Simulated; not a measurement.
Reactions of `[F][Sn]([F])([F])[SH]`.

Computed with an electronic-structure code on PBE0-D4/def2-TZVP structures; ΔE is electronic, products minus reactants. CCSD(T)/CBS adds triple-zeta CCSD(T) − MP2 to the extrapolated MP2 energy (def2 sets, frozen cores). This one scheme is used for every species, atoms too. DFT in def2-TZVPP. No spin–orbit coupling; open shells (•) take unrestricted orbitals. Spin–orbit coupling would lower the free atoms: a little for F, S; strongly for Sn. def2 core potentials past Kr. For Br, Sn outer-core shells are correlated without core-valence functions, so the limit isn't a true one: a few kJ/mol of doubt a bond, and 10 to 20 or more in all where bonds break to atoms. Scalar relativity is left out up to krypton. One conformer a species, not always the lowest.

```
                                                            reaction  PBE0-D4 (eV)  LDA (SPW92) (eV)  B2PLYP (eV)  CCSD(T)/CBS(def2) (eV)
        `[F][Sn]([F])([F])[SH]` + H–F → `[F][Sn]([F])([F])[F]` + H₂S          0.42              0.45         0.30                    0.37
`[F][Sn]([F])([F])[SH]` + `N=C=O` → `O=C=[N][Sn]([F])([F])[F]` + H₂S          0.43              0.53         0.35                    0.32
      `[F][Sn]([F])([F])[SH]` + H₂S → `[F][Sn]([F])([SH])[SH]` + H–F         -0.29             -0.29        -0.15                   -0.24
      `[F][Sn]([F])([F])[SH]` + NH₃ → `[NH2][Sn]([F])([F])[F]` + H₂S          0.62              0.60         0.56                    0.56
                      `[F][Sn]([F])([F])[SH]` → 3 F• + H• + S• + Sn•         19.63             23.86        19.60                   20.36
       `[F][Sn]([F])([F])[SH]` + H₂O → `[OH][Sn]([F])([F])[F]` + H₂S          0.57              0.56         0.46                    0.51
     `[F][Sn]([F])([F])[SH]` + CH₄ → `[CH3][Sn]([F])([F])[SH]` + H–F          0.40              0.35         0.51                    0.40
     `[F][Sn]([F])([F])[SH]` + CH₃OH → `C[O][Sn]([F])([F])[F]` + H₂S          0.60              0.59         0.49                    0.48
       `[F][Sn]([F])([F])[SH]` + HBr → `[F][Sn]([F])([F])[Br]` + H₂S         -0.26             -0.20        -0.28                   -0.29
                        `[F][Sn]([F])([F])[SH]` → F₂ + `[F][Sn][SH]`          6.02              5.97         6.04                    6.32
```

Largest T1 diagnostic: 0.018, for `N=C=O`.

Wall-clock times of runs on species here (2 to 9 atoms): PBE0-D4/def2-TZVPP single point (19 runs), 0.15 to 3.4 s each; CCSD(T)/def2-TZVPP single point (19 runs), 0.25 s to 5.9 min each; PBE0-D4/def2-TZVP relaxation (19 runs), 0.6 s to 3.1 min each; PBE0-D4/def2-TZVP vibrational analysis (19 runs), 0.8 s to 2.4 min each. They ran on 2 to 4 threads of various AMD EPYC and Arm Neoverse processors (where recorded). Some hosts were shared, so the times are rough. The program was a development build.
